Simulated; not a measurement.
The numbers below are computed, except where a source is named.
Task: These are the eigenvalues of the occupied orbitals of an atom or ion with whole-number occupations (eV). Level of theory: scalar-relativistic Kohn-Sham, LDA (Slater exchange, Perdew-Wang correlation), spin-unpolarised, spherical densities, finite nucleus; Fermi nuclear charge, rms radius of each element as measured or else 0.836 A^(1/3) + 0.57 fm (a radial shooting solver on a logarithmic mesh with Libxc functionals).

orbital  eigenvalue
1s        -206702.8
2s        -42662.74
2p        -31413.56
3s        -11515.06
3p        -8526.313
3d        -6811.931
4s        -3338.241
4p        -2372.397
4d        -1721.456
4f        -1130.570
5s        -894.2220
5p        -569.3943
5d        -329.5589
6s        -176.9173
5f        -112.0438
6p         -86.1460
6d         -21.8937
7s         -18.6962
7p          -4.4501

Which element is it, and in what charge state? The configuration may be excited.

Result: Z = 115, moscovium, charge 0: Mc in [Rn] 5f14 6d10 7s2 7p3. The list shows which subshells hold electrons but not how many an open one holds; the 1s level, -7596.2 hartree, gives Z - s = 123.3 by -(Z - s)^2/2, which with screening and relativity narrows Z to a few neighbours, and the depths of the outer levels then fix element, charge and occupations together.

Timing: the run behind this needed 0.26 s of wall time on one thread of Arm Neoverse N1. The host was shared with other jobs.
